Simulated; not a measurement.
Isolated molecules relaxed with PBE0-D4/def2-TZVP; ΔE leaves out vibrations. CBS: MP2 limit from def2 TZ/QZ plus the TZ coupled-cluster correction, frozen cores. This one scheme is used for every species. DFT in def2-TZVPP. B3LYP here is the variant with VWN-RPA as its local correlation; programs differ in this. One conformer a species, not always the lowest.

`N=C(O)[NH][AlH2]` + `N=CO` → `N=C[O][AlH2]` + `N=C(N)O`  (ligand exchange at the Al–N bond)

`N=C(O)[NH][AlH2]`:

Cartesian coordinates in Å:
```
N -1.552 -0.717 -0.288
C -0.376 -0.527 -0.725
O -0.026 -1.045 -1.920
N 0.674 0.159 -0.157
Al 0.739 1.028 1.410
H -1.704 -0.284 0.617
H -0.812 -1.503 -2.242
H 1.491 0.133 -0.752
H -0.556 1.047 2.311
H 2.121 1.709 1.745
```

`N=CO`:

Cartesian coordinates in Å:
```
N 0.552 0.507 -0.717
C -0.236 -0.198 -0.035
O -0.186 -0.231 1.300
H 0.369 0.409 -1.710
H -1.031 -0.849 -0.403
H 0.532 0.362 1.565
```

`N=C[O][AlH2]`:

Z-matrix (Å, degrees):
```
C
O 1 1.340
N 1 1.258 2 128.6
H 1 1.091 2 112.1 3 178.7
Al 2 1.708 1 137.3 3 39.8
H 3 1.021 1 111.9 2 -0.8
H 5 1.578 2 118.5 1 5.2
H 5 1.572 2 114.8 1 -175.4
```

`N=C(N)O`:

```xyz
8

N     1.326   -0.164    0.315
C     0.102   -0.072   -0.002
N    -0.396    1.001   -0.679
O    -0.891   -0.973    0.218
H     1.554   -1.051    0.751
H     0.211    1.801   -0.706
H    -1.381    1.179   -0.593
H    -0.524   -1.722    0.695
```

(1) Is it downhill or uphill in electronic energy at CCSD(T)/CBS, and by how much? (Estimate.)

(2) What do these levels give: PBE-D4, PBE0-D4, B3LYP-D4, ωB97X-V, PBE, HF/def2-TZVPP, MP2/def2-TZVPP, CCSD(T)/def2-TZVPP, HF/def2-QZVPP, MP2/def2-QZVPP, MP2/CBS(def2), CCSD/CBS(def2)? (Best estimate.)

Largest T1 diagnostic among the species: 0.015.

Answers

(1) The calculation gave: Downhill: ΔE = -2.5 kcal/mol.

(2) Computed: PBE-D4 -1.7, PBE0-D4 -1.9, B3LYP-D4 -3.3, ωB97X-V -2.7, PBE -2.1, HF/def2-TZVPP -4.7, MP2/def2-TZVPP -2.5, CCSD(T)/def2-TZVPP -2.4, HF/def2-QZVPP -4.9, MP2/def2-QZVPP -2.6, MP2/CBS(def2) -2.6, CCSD/CBS(def2) -2.8 kcal/mol.

In def2-TZVPP, CCSD(T) changes the Hartree–Fock value by +2.2 kcal/mol (the triples alone add +0.3 kcal/mol) and MP2 changes it by +2.2 kcal/mol.

Wall-clock times of runs on species here (6 to 10 atoms): PBE-D4/def2-TZVPP single point (4 runs), 0.9 to 2.6 s each on 2 to 4 threads; B3LYP-D4/def2-TZVPP single point (4 runs), 1.1 to 3.8 s each on 2 to 4 threads; wB97X-V/def2-TZVPP single point (4 runs), 2.7 to 8.5 s each on 2 to 4 threads; PBE0-D4/def2-TZVP relaxation (4 runs), 8 s to 1.9 min each on 2 to 4 threads; CCSD(T)/def2-TZVPP single point (4 runs), 8 to 73 s each on 2 to 4 threads; CCSD(T)/def2-QZVPP single point, 9.2 min on 2 threads. They ran on Arm Neoverse V1 or Arm Neoverse V2. The hosts were shared with other jobs. The program was a development build.
